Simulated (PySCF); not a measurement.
Match the calculated data to a structure.

All candidates are C3H9NO3Si2.

| technique | computed result |
| --- | --- |
| Dipole | 1.98 D [PBE0/pcSseg-1] |
| NMR, other nuclei | isotropic shieldings of nuclei other than C and H, by class: 139 (1 N), -131 (1 O), 189 (1 O), 286 (1 O), 384 (1 Si), 476 (1 Si) ppm [GIAO PBE0/pcSseg-1] |
| 1H NMR | chemical shifts (computed TMS as zero) by class: 6.81 (1 H), 6.05 (1 H), 5.13 (1 H), 4.93 (1 H), 4.64 (1 H), 3.35 (3 H), 2.11 (1 H) ppm [GIAO PBE0/pcSseg-1] |
| 13C NMR | chemical shifts (computed TMS as zero) by class: 185.2 (1 C), 151.8 (1 C), 101.3 (1 C) ppm [GIAO PBE0/pcSseg-1] |
| Rotational structure | rotational constants A, B, C: 1.255, 0.903, 0.668 GHz [GFN2-xTB] |

Gas-phase values; electronic properties from PySCF, density fitting. Levels stand in brackets. The structure is a single GFN2-xTB conformer in the gas phase; no vibrational or solvent corrections. GFN2-xTB frequencies show an imaginary mode (29i cm⁻¹), so this geometry is no minimum at that level. NMR classes are plain means over equivalent atoms (diastereotopic ones count apart unless rotation or inversion swaps them), as if these changed places fast.

Task: Which candidate is it?
A. `C/C(C=O)=N/[Si@H](O)O[SiH3]`
B. `C#C[Si](O)(O)O[SiH2]NC`
C. `C=NC[SiH2][Si@H](O)C(=O)O`
D. `C=CO[Si@](O)([SiH3])C(N)=O`
E. `NC(=O)[Si@@H]1C[C@H]1[SiH](O)O`

Result: D. It is `C=CO[Si@](O)([SiH3])C(N)=O`. Numbering: `[CH2:1]=[CH:2][O:3][Si@:4]([OH:5])([SiH3:6])[C:7]([NH2:8])=[O:9]`. Its formula, C3H9NO3Si2, gives 2 degrees of unsaturation: 0 rings and 2 π bonds in the structure found. 3 carbons fall into 3 classes; from least to most shielded: carbonyl carbon [C7] (185.2 ppm), vinylic carbon bearing oxygen [C2] (151.8 ppm), terminal =CH2 carbon [C1] (101.3 ppm). Hydrogen classes from least to most shielded: 1 H on a vinylic carbon bearing oxygen, C2 (6.81 ppm), 1 H on a nitrogen bound to a carbonyl carbon, N8 (6.05 ppm), 1 H on a nitrogen bound to a carbonyl carbon, N8 (5.13 ppm), 1 H on a terminal =CH2 carbon, C1 (4.93 ppm), 1 H on a terminal =CH2 carbon, C1 (4.64 ppm), 3 H on an SiH3 silicon, Si6 (3.35 ppm), 1 H on a silanol oxygen, O5 (2.11 ppm). The other shieldings belong to: 139 ppm, nitrogen bound to a carbonyl carbon [N8]; -131 ppm, carbonyl oxygen [O9]; 189 ppm, silyl ether oxygen [O3]; 286 ppm, silanol oxygen [O5]; 384 ppm, oxygen-bound silicon [Si4]; 476 ppm, SiH3 silicon [Si6]. The optimised geometry has point group C1 and is an asymmetric top.

The others, at the same levels:
- `C/C(C=O)=N/[Si@H](O)O[SiH3]` fails: its computed 13C shifts are 188.8 (1 C), 175.3 (1 C), 30.5 (1 C) ppm, 1H shifts are 9.26 (1 H), 5.24 (3 H), 4.90 (1 H), 2.69 (3 H), 2.01 (1 H) ppm and rotational constant A is 2.295 GHz (against 1.255 GHz).
- `NC(=O)[Si@@H]1C[C@H]1[SiH](O)O` fails: its computed 13C shifts are 181.5 (1 C), 3.0 (1 C), -3.3 (1 C) ppm, 1H shifts are 5.05 (1 H), 4.85 (1 H), 4.62 (1 H), 3.14 (1 H), 1.86 (1 H), 1.71 (1 H), 0.69 (1 H), 0.25 (1 H), 0.22 (1 H) ppm and rotational constant A is 2.654 GHz (against 1.255 GHz).
- `C#C[Si](O)(O)O[SiH2]NC` fails: its computed 13C shifts are 95.5 (1 C), 88.1 (1 C), 27.7 (1 C) ppm, 1H shifts are 5.27 (2 H), 2.71 (3 H), 2.17 (2 H), 1.57 (1 H), -0.03 (1 H) ppm and rotational constant A is 1.990 GHz (against 1.255 GHz).
- `C=NC[SiH2][Si@H](O)C(=O)O` fails: its computed 13C shifts are 186.6 (1 C), 155.8 (1 C), 54.5 (1 C) ppm, 1H shifts are 7.69 (1 H), 7.08 (1 H), 6.64 (1 H), 6.26 (1 H), 5.56 (1 H), 4.45 (1 H), 4.08 (1 H), 3.75 (1 H), 3.68 (1 H) ppm and rotational constant A is 2.288 GHz (against 1.255 GHz).

Each candidate is one conformer, not necessarily the lowest. The conformers computed, where there is a choice (atom-mapped SMILES and torsion angles):
- `[CH3:1]/[C:2]([CH:3]=[O:4])=[N:5]/[Si@H:6]([OH:7])[O:8][SiH3:9]`: C1–C2–C3–O4 -171°, C2–N5–Si6–O7 -74°, N5–Si6–O8–Si9 110°, H–O7–Si6–N5 74°

The conformers of `C=CO[Si@](O)([SiH3])C(N)=O`, `NC(=O)[Si@@H]1C[C@H]1[SiH](O)O`, `C#C[Si](O)(O)O[SiH2]NC` and `C=NC[SiH2][Si@H](O)C(=O)O` aren't listed.

Time and hardware: 5 timed runs behind this (PBE0/pcSseg-1 NMR shielding; inputs of 18 atoms) took 44 to 84 s of wall time each (median 77 s), on one thread of Arm Neoverse N1 or Arm Neoverse V1. The hosts were shared with other jobs.
